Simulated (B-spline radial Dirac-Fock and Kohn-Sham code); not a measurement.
Form factor and incoherent scattering function of Pu⁷²⁺

System: Pu⁷²⁺, [Ar] 3d4.

Input file task.json (cfg lists n, l and occupation; rrms is the nuclear radius in fm):

```json
{"items": [{
  "Z": 94,
  "q": 72,
  "cfg": [[1, 0, 2], [2, 0, 2], [2, 1, 6], [3, 0, 2], [3, 1, 6], [3, 2, 4]],
  "A": 244,
  "rrms": 5.8948,
  "do": ["scatter"],
  "s": [0.0, 0.05, 0.06, 0.08, 0.1, 0.12, 0.14, 0.17, 0.21, 0.26, 0.32, 0.39, 0.48, 0.58, 0.71, 0.87, 1.06, 1.3, 1.59, 1.94, 2.38, 2.91, 3.55],
  "pz": [0, 0.1, 0.2, 0.3, 0.4, 0.5, 0.6, 0.8, 1.0, 1.2, 1.4, 1.6, 1.8, 2.0, 2.5, 3.0, 4.0, 5.0, 7.0, 10.0, 15.0, 20.0, 30.0, 40.0, 60.0, 100.0],
  "hv_scatter": [1000, 8047.8, 17479.3, 30000, 100000, 200000, 500000, 1000000]
}]}
```

Run with: `python xray_run.py task.json out`

Calculated with an atomic code on a B-spline grid, using relativistic Hartree-Fock (Dirac-Fock) wave functions, averaged over the configuration. f₀ is the Fourier transform of the spherical electron density, S the Waller-Hartree incoherent function, and s = sin θ/λ.

| s (Å⁻¹) | f₀ | S |
| --- | --- | --- |
| 0 | 22.000 | 0.000 |
| 0.05 | 21.995 | 0.005 |
| 0.06 | 21.993 | 0.007 |
| 0.08 | 21.987 | 0.013 |
| 0.1 | 21.980 | 0.020 |
| 0.12 | 21.971 | 0.028 |
| 0.14 | 21.960 | 0.039 |
| 0.17 | 21.941 | 0.057 |
| 0.21 | 21.910 | 0.087 |
| 0.26 | 21.863 | 0.133 |
| 0.32 | 21.793 | 0.200 |
| 0.39 | 21.693 | 0.296 |
| 0.48 | 21.537 | 0.445 |
| 0.58 | 21.329 | 0.644 |
| 0.71 | 21.006 | 0.949 |
| 0.87 | 20.532 | 1.393 |
| 1.06 | 19.872 | 2.000 |
| 1.3 | 18.915 | 2.863 |
| 1.59 | 17.623 | 3.996 |
| 1.94 | 15.959 | 5.407 |
| 2.38 | 13.865 | 7.129 |
| 2.91 | 11.563 | 8.998 |
| 3.55 | 9.324 | 10.889 |

f₀ starts at the number of electrons, 22, and has fallen to half at s ≈ 3.07 Å⁻¹. The sum of ⟨r²⟩ over the electrons is 0.2768 bohr².
